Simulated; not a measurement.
Reactions of `O=CC(O)[SiH2]O`.

Program: an electronic-structure code. Geometries: PBE0-D4/def2-TZVP. ΔE: electronic, gas phase. CCSD(T)/CBS is the MP2 limit (def2-TZVPP, def2-QZVPP) plus CCSD(T) − MP2 in def2-TZVPP, frozen cores. This one scheme is used for every species. DFT in def2-TZVPP. One conformer a species, not always the lowest.

```
                                                            reaction  PBE0-D4 (eV)  r2SCAN-D4 (eV)  PBE-D4 (eV)  CCSD/CBS(def2) (eV)  CCSD(T)/CBS(def2) (eV)
                  `O=CC(O)[SiH2]O` + CH₃OH → `COC(O)C=O` + `O[SiH3]`          0.47            0.47         0.52                 0.40                    0.42
`O=CC(O)[SiH2]O` + `C=[CH][AlH2]` → `C=[C]([AlH2])[SiH2]O` + `O=CCO`         -0.12           -0.07        -0.08                -0.15                   -0.14
           `O=CC(O)[SiH2]O` + `OCC1CO1` → `O=COCC1CO1` + `OC[SiH2]O`         -0.19           -0.21        -0.19                -0.18                   -0.18
       `O=CC(O)[SiH2]O` + `S[SiH2]Cl` → `O[SiH2]S[SiH2]Cl` + `O=CCO`         -0.82           -0.77        -0.76                -0.81                   -0.80
         `O=CC(O)[SiH2]O` + `COB(F)F` → `O[SiH2]B(F)F` + `COC(O)C=O`          2.04            2.13         2.00                 2.07                    2.06
                         `O=CC(O)[SiH2]O` + H₂ → `O=CCO` + `O[SiH3]`         -0.16           -0.09        -0.07                -0.25                   -0.17
                 `O=CC(O)[SiH2]O` + `CNC` → `CN(C)[SiH2]O` + `O=CCO`         -0.65           -0.63        -0.59                -0.72                   -0.70
                       `O=CC(O)[SiH2]O` + H₂S → `O[SiH2]S` + `O=CCO`         -0.72           -0.69        -0.68                -0.73                   -0.71
         `O=CC(O)[SiH2]O` + `N[SiH2]N` → `N[SiH2]N[SiH2]O` + `O=CCO`         -0.74           -0.72        -0.66                -0.83                   -0.80
     `O=CC(O)[SiH2]O` + `FCC[SiH3]` → `O[SiH2]CC[SiH3]` + `O=CC(O)F`         -0.17           -0.13        -0.14                -0.17                   -0.18
```

Largest T1 diagnostic: 0.014, for `O=CC(O)[SiH2]O`.

Wall-clock times of runs on species here (2 to 15 atoms): PBE-D4/def2-TZVPP single point (24 runs), 0.1 to 6.5 s each on 2 to 4 threads, plus one NVIDIA H100 GPU for 2 of the runs; PBE0-D4/def2-TZVP vibrational analysis (19 runs), 0.15 s to 4 min each on 2 to 4 threads, plus one NVIDIA H100 GPU for one of the runs. They ran on various AMD EPYC and Arm Neoverse processors (where recorded). Some hosts and some GPUs were shared with other jobs. The program was a development build.
